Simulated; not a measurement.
Telling isomers of AlH8NSi2 apart by their spectra

These gas-phase data were calculated for one isomer of AlH8NSi2 at PBE0-D4/def2-SVP (harmonic, unscaled wavenumbers; equilibrium rotational constants with average atomic masses):

```
rotational constants            : 4.915, 1.622, 1.255 GHz
all wavenumbers above 1500 cm⁻¹ : 3593, 2231, 2217, 2212, 2209, 2207, 2200, 1927
```

Candidates:

(1) `[AlH2][N]([SiH3])[SiH3]`, a singlet
(2) `[SiH3][NH][AlH][SiH3]`, a singlet
(3) `[AlH2][NH][SiH2][SiH3]`, a singlet

Which structure fits?

Candidate (2). The band at 3593 cm⁻¹ lies where the N–H stretch is expected; (1) has no mode between 3250 and 3800 cm⁻¹. 6 modes lie between 2000 and 2380 cm⁻¹, one for each Si–H bond, while (3) has 5.

The same quantities for all candidates:

|  | rotational constants (GHz) | wavenumbers above 1500 cm⁻¹ | E above the lowest, PBE0-D4/def2-SVP (kcal/mol) |
| --- | --- | --- | --- |
| (1) | 3.139, 3.034, 1.6 | 2245, 2242, 2225, 2217, 2215, 2211, 1962, 1953 | 0.0 |
| (2) | 4.915, 1.622, 1.255 | 3593, 2231, 2217, 2212, 2209, 2207, 2200, 1927 | 6.2 |
| (3) | 4.691, 1.851, 1.37 | 3584, 2234, 2227, 2216, 2191, 2184, 1960, 1950 | 8.7 |

Each candidate is one conformer. Programs: an electronic-structure code.

Timing: 6 timed runs behind this (inputs of 12 atoms) took 29 s to 2.3 min of wall time each (median 1.9 min), on 2 threads of Arm Neoverse V1. Launch command: `dft run input.yaml --threads 2 --pin off --max-ram 5220MiB --events-out events.jsonl --progress --plain --runs-dir runs`. The hosts were shared, and the program was a development build.
